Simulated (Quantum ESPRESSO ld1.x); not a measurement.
The numbers below are computed, except where a source is named.
Pa33+, 58 electrons, occupied as [Kr] 4d10 4f12. Code: ld1.x of Quantum ESPRESSO 7.5. Model: scalar-relativistic Kohn-Sham, LDA (Slater exchange, VWN5 correlation), spin-polarised, spherical densities, point nucleus; open shells are filled with parallel spins first.

Normalised radial functions P(r) = r R(r), r in bohr:

r,4s down,4d up
0.001452,0.3638,0.0002
0.001846,0.4153,0.0003
0.002365,0.4694,0.0006
0.003007,0.5184,0.0010
0.003822,0.5582,0.0020
0.004898,0.5802,0.0038
0.006227,0.5710,0.0071
0.007916,0.5173,0.0131
0.01006,0.4039,0.0242
0.0129,0.2116,0.0449
0.01639,-0.0479,0.0802
0.02084,-0.3572,0.1396
0.02671,-0.6685,0.2391
0.03395,-0.8608,0.3854
0.04316,-0.8222,0.5868
0.05487,-0.4601,0.8291
0.07031,0.2222,1.0647
0.08938,0.9352,1.1675
0.1136,1.2741,1.0018
0.1456,0.8392,0.4375
0.1851,-0.2962,-0.4328
0.2353,-1.5301,-1.3354
0.2991,-2.1077,-1.8685
0.3833,-1.7653,-1.7851
0.4873,-0.9872,-1.2326
0.6195,-0.3603,-0.6026
0.7939,-0.0749,-0.1862
1.009,-0.0087,-0.0354

4s down: eigenvalue -2316.6 eV, 3 radial nodes at r = 0.0157, 0.0654, 0.175 bohr, <r> = 0.321 bohr, 90 % of the charge inside 0.458 bohr. 4d up: eigenvalue -1666.2 eV, 1 radial node at r = 0.165 bohr, <r> = 0.351 bohr, 90 % of the charge inside 0.516 bohr.

Timing: the calculation behind this took 0.83 s of wall time on one thread (processor not recorded).
